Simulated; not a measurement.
Species: the curium ion Cm3+. Configuration: [Xe] 4f14 5d10 5f7 6s1.75 6p6 6f0.25 (fractional occupations, a model configuration).

All-electron calculation, scalar-relativistic Kohn-Sham, AM05, spin-polarised, spherical densities, finite nucleus; open shells are filled with parallel spins first (spin-orbit coupling, left out, can overturn this in heavy ions); Fermi nuclear charge, rms radius 5.8153 fm. Program: a radial shooting solver on a logarithmic mesh with Libxc functionals.

Energy parts (eV):
total: -848533.98
kinetic: 1015069.80
electron-nucleus: -2161445.50
Hartree: 311311.46
exchange-correlation: -13469.73

Orbitals (lengths in bohr, moments of r in powers of bohr; r(max) is where P^2 peaks):
| orbital | occ. | eigenvalue (eV) | <1/r> | r(max) | <r> | <r^4> |
|---|---|---|---|---|---|---|
| 1s up | 1 | -128640.8 | 132.5 | 0.007516 | 0.01281 | 1.560e-07 |
| 1s down | 1 | -128640.7 | 132.5 | 0.007516 | 0.01281 | 1.560e-07 |
| 2s up | 1 | -24480.80 | 31.27 | 0.04522 | 0.05374 | 0.00002090 |
| 2s down | 1 | -24480.74 | 31.27 | 0.04522 | 0.05374 | 0.00002090 |
| 2p up | 3 | -20046.26 | 25.51 | 0.03910 | 0.05066 | 0.00001986 |
| 2p down | 3 | -20046.20 | 25.51 | 0.03910 | 0.05066 | 0.00001986 |
| 3s up | 1 | -6288.206 | 11.48 | 0.1283 | 0.1388 | 0.0007356 |
| 3s down | 1 | -6287.361 | 11.48 | 0.1283 | 0.1388 | 0.0007355 |
| 3p up | 3 | -5069.280 | 9.875 | 0.1321 | 0.1439 | 0.0009055 |
| 3p down | 3 | -5068.398 | 9.876 | 0.1321 | 0.1439 | 0.0009054 |
| 3d up | 5 | -4076.268 | 9.116 | 0.1082 | 0.1312 | 0.0007028 |
| 3d down | 5 | -4075.557 | 9.117 | 0.1082 | 0.1312 | 0.0007027 |
| 4s up | 1 | -1663.142 | 5.029 | 0.2850 | 0.2991 | 0.01454 |
| 4s down | 1 | -1662.525 | 5.028 | 0.2851 | 0.2991 | 0.01454 |
| 4p up | 3 | -1265.391 | 4.374 | 0.3067 | 0.3240 | 0.02062 |
| 4p down | 3 | -1264.825 | 4.374 | 0.3067 | 0.3239 | 0.02060 |
| 4d up | 5 | -888.0617 | 3.951 | 0.3093 | 0.3353 | 0.02556 |
| 4d down | 5 | -887.4352 | 3.951 | 0.3093 | 0.3352 | 0.02551 |
| 4f up | 7 | -496.7409 | 3.613 | 0.2660 | 0.3276 | 0.02745 |
| 4f down | 7 | -495.8519 | 3.613 | 0.2661 | 0.3274 | 0.02733 |
| 5s up | 1 | -400.5000 | 2.302 | 0.5855 | 0.6139 | 0.2480 |
| 5s down | 1 | -397.7670 | 2.310 | 0.5846 | 0.6123 | 0.2454 |
| 5p up | 3 | -274.7821 | 1.972 | 0.6528 | 0.6933 | 0.4140 |
| 5p down | 3 | -271.3296 | 1.981 | 0.6514 | 0.6910 | 0.4088 |
| 5d up | 5 | -148.7394 | 1.649 | 0.7326 | 0.8058 | 0.8154 |
| 5d down | 5 | -144.6019 | 1.657 | 0.7299 | 0.8029 | 0.8078 |
| 5f up | 7 | -34.4449 | 1.118 | 0.9181 | 1.177 | 5.332 |
| 5f down | 0 | -30.2240 | 1.099 | 0.9146 | 1.210 | 6.442 |
| 6s up | 1 | -83.6680 | 0.9948 | 1.228 | 1.331 | 5.544 |
| 6s down | 0.75 | -79.5469 | 0.9816 | 1.234 | 1.347 | 5.850 |
| 6p up | 3 | -52.7180 | 0.7953 | 1.467 | 1.626 | 12.75 |
| 6p down | 3 | -49.6719 | 0.7755 | 1.486 | 1.660 | 13.97 |
| 6f up | 0.25 | -10.0577 | 0.2472 | 4.477 | 4.940 | 1101 |

The highest occupied level is 6f up at -10.058 eV. The configuration is held as typed, so some empty levels lie below it. The density falls to 0.001 e/bohr^3 at r = 3.51 bohr. The spin density at the nucleus is 535.5 e/bohr^3 (1s 1.5, 2s -3.9, 3s -20.8, 4s 16.1, 5s -80.4, 6s 623.0). Summed over all electrons, <r^2> = 55.88 bohr^2, which gives a Langevin (diamagnetic) susceptibility term of -44.3 x 10^-6 cm^3/mol. The electron density at the nucleus is 9.622e+06 e/bohr^3 (large components only).

The calculation behind this took 0.46 s of wall time on one thread (processor not recorded).
